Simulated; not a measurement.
Calculated with an electronic-structure code (gas phase, PBE0-D4/def2-TZVP geometries, no zero-point term in ΔE). CCSD(T)/CBS is the MP2 limit (def2-TZVPP, def2-QZVPP) plus CCSD(T) − MP2 in def2-TZVPP, frozen cores. This one scheme is used for every species. Functionals use def2-TZVPP. B3LYP here is the variant with VWN-RPA as its local correlation; programs differ in this. Triplets are unrestricted, without spin–orbit coupling. One conformer a species, not always the lowest.

Consider the formal loss of a carbene: `[CH3][AlH][N]([SiH3])[SiH3]` → `[AlH2][N]([SiH3])[SiH3]` + `[CH2]` (triplet).

`[CH3][AlH][N]([SiH3])[SiH3]`:

Z-matrix (Å, degrees):
```
C
Al 1 1.946
H 1 1.095 2 110.7
H 1 1.094 2 112.4 3 -119.1
H 1 1.093 2 111.6 3 119.4
N 2 1.801 1 117.9 3 78.4
H 2 1.583 1 124.8 3 -101.0
Si 6 1.734 2 122.4 1 177.8
Si 6 1.735 2 120.1 1 -1.8
H 8 1.489 6 111.6 2 115.3
H 8 1.490 6 111.1 2 -124.8
H 8 1.486 6 109.0 2 -4.9
H 9 1.489 6 109.1 2 -167.3
H 9 1.488 6 111.0 2 -47.5
H 9 1.489 6 112.0 2 72.9
```

`[AlH2][N]([SiH3])[SiH3]`:

Cartesian coordinates in Å:
```
Al 1.350 0.862 -1.123
N 0.110 0.071 -0.092
Si -1.580 0.424 -0.288
Si 0.562 -1.075 1.136
H 2.864 0.481 -0.883
H 0.856 1.895 -2.212
H -2.154 0.983 0.967
H -2.343 -0.810 -0.621
H -1.748 1.412 -1.384
H 2.039 -1.226 1.142
H -0.065 -2.401 0.878
H 0.110 -0.616 2.478
```

`[CH2]` (triplet):

Z-matrix (Å, degrees):
```
C
H 1 1.079
H 1 1.079 2 134.9
```

| level | ΔE (kcal/mol) |
| --- | --- |
| PBE0-D4 | 114.8 |
| ωB97M-V | 116.1 |
| PBE0 | 113.3 |
| B3LYP | 110.9 |
| CCSD/def2-TZVPP | 109.4 |
| CCSD(T)/def2-TZVPP | 112.2 |
| HF/def2-QZVPP | 78.3 |
| MP2/def2-QZVPP | 117.5 |

Q: What does CCSD(T)/CBS give? (An estimate is asked.)

A: Computed: +115.2 kcal/mol. The listed levels differ from it by -0.4, 0.9, -1.9, -4.3, -5.8, -3.0, -36.9, 2.3 kcal/mol.

Largest T1 diagnostic among the species: 0.012.

In def2-TZVPP, CCSD(T) changes the Hartree–Fock value by +33.9 kcal/mol (the triples alone add +2.8 kcal/mol) and MP2 changes it by +37.5 kcal/mol. The D4 term adds +2.6 kcal/mol with B3LYP and +1.5 kcal/mol with PBE0; it sums over pairs of atoms, weighted by their polarisabilities, and B3LYP, whose exchange is more repulsive, gets the larger term. From PBE to PBE0 (25 % exact exchange), in def2-TZVPP and without D4, ΔE moves by −1.9 kcal/mol.

CCSD(T)/CBS has its own doubt, a few kJ/mol and more with outer-core shells, so smaller differences from it don't rank the levels.

Wall times of runs on species here (3 to 15 atoms): PBE0-D4/def2-TZVPP single point (3 runs), 0.5 to 2 s each on 2 to 4 threads, plus one NVIDIA H100 GPU for one of the runs; B97M-V/def2-TZVPP single point (2 runs), 1.1 to 4.3 s each on 2 to 4 threads; CCSD(T)/def2-QZVPP single point, 5.5 s on 2 threads; CCSD(T)/def2-TZVPP single point (3 runs), 1 to 30 s each on 2 to 4 threads, plus one NVIDIA H100 GPU for one of the runs; PBE0-D4/def2-TZVP relaxation (3 runs), 2.4 to 55 s each on 2 to 4 threads, plus one NVIDIA H100 GPU for one of the runs; PBE0-D4/def2-TZVP vibrational analysis (2 runs), 1.9 to 86 s each on 2 to 4 threads. They ran on AMD EPYC 7R13 or Intel Xeon 6975P-C. The hosts and some GPUs were shared, so the times are rough. The program was a development build.
